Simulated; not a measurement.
Bk+, 96 electrons, occupied as [Rn] 5f9 7s1. Method: Dirac Kohn-Sham, PBE, spin-unpolarised, spherical densities, point nucleus; open shells fill j = l - 1/2 first; computed with a radial shooting solver on a logarithmic mesh with Libxc functionals.

Spin-orbit splittings of the eigenvalues, e(l+1/2) - e(l-1/2), with zeta = 2 splitting/(2l+1) and mean radii in bohr:

| shell | occ. | splitting (eV) | zeta (eV) | <r> j=l-1/2 | <r> j=l+1/2 |
|---|---|---|---|---|---|
| 2p | 6 | 5003 | 3335 | 0.04175 | 0.05270 |
| 3p | 6 | 1169 | 779.2 | 0.1270 | 0.1467 |
| 3d | 10 | 229.3 | 91.72 | 0.1261 | 0.1317 |
| 4p | 6 | 312.8 | 208.6 | 0.2909 | 0.3288 |
| 4d | 10 | 56.33 | 22.53 | 0.3234 | 0.3344 |
| 4f | 14 | 15.32 | 4.378 | 0.3190 | 0.3243 |
| 5p | 6 | 78.59 | 52.40 | 0.6220 | 0.7024 |
| 5d | 10 | 11.67 | 4.668 | 0.7746 | 0.8026 |
| 5f | 9 | 1.447 | 0.4134 | 1.223 | 1.274 |
| 6p | 6 | 12.08 | 8.056 | 1.492 | 1.763 |

The run behind this took 0.29 s of wall time on one thread (processor not recorded).
